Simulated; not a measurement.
Reaction (redistribution): `CO[SiH](F)OC` + `NC[SiH2]F` → `CO[SiH](N)F` + `COC[SiH2]F`

Program: an electronic-structure code. Geometries: PBE0-D4/def2-TZVP. ΔE: electronic, gas phase. CBS: MP2 limit from def2 TZ/QZ plus the TZ coupled-cluster correction, frozen cores. Functionals use def2-TZVPP. B3LYP here is the variant with VWN-RPA as its local correlation; programs differ in this. Each species was taken in one conformer, which may not be the lowest.

(1) Is it downhill or uphill in electronic energy at CCSD(T)/CBS, and by how much? (An estimate is asked.)

(2) What do these levels give: PBE-D4, PBE0-D4, B3LYP-D4, ωB97X-V, ωB97M-V, B3LYP, HF/def2-TZVPP, SCS-MP2/def2-TZVPP, CCSD/def2-TZVPP, CCSD(T)/def2-TZVPP, MP2/def2-QZVPP, HF/CBS(def2)? (Best estimate.)

Largest T1 diagnostic among the species: 0.011.

Answers

(1) The calculation gave: Uphill: ΔE = +14.0 kcal/mol.

(2) Computed: PBE-D4 11.9, PBE0-D4 12.9, B3LYP-D4 13.2, ωB97X-V 13.4, ωB97M-V 13.5, B3LYP 13.4, HF/def2-TZVPP 15.5, SCS-MP2/def2-TZVPP 14.5, CCSD/def2-TZVPP 14.3, CCSD(T)/def2-TZVPP 13.9, MP2/def2-QZVPP 14.5, HF/CBS(def2) 15.7 kcal/mol.

From PBE to PBE0 (25 % exact exchange), in def2-TZVPP and without D4, ΔE moves by +0.9 kcal/mol. In def2-TZVPP, CCSD(T) changes the Hartree–Fock value by −1.6 kcal/mol (the triples alone add −0.4 kcal/mol) and MP2 changes it by −1.1 kcal/mol.

Wall-clock times of runs on species here (10 to 13 atoms): PBE-D4/def2-TZVPP single point (4 runs), 1.7 to 7.5 s each on 2 to 4 threads, plus one NVIDIA H100 GPU for one of the runs; PBE0-D4/def2-TZVP vibrational analysis (2 runs), 87 s to 2.5 min each on 2 to 4 threads. They ran on Arm Neoverse V1 or Intel Xeon Platinum 8559C (where recorded). Some hosts and some GPUs were shared, so the times are rough. The program was a development build.
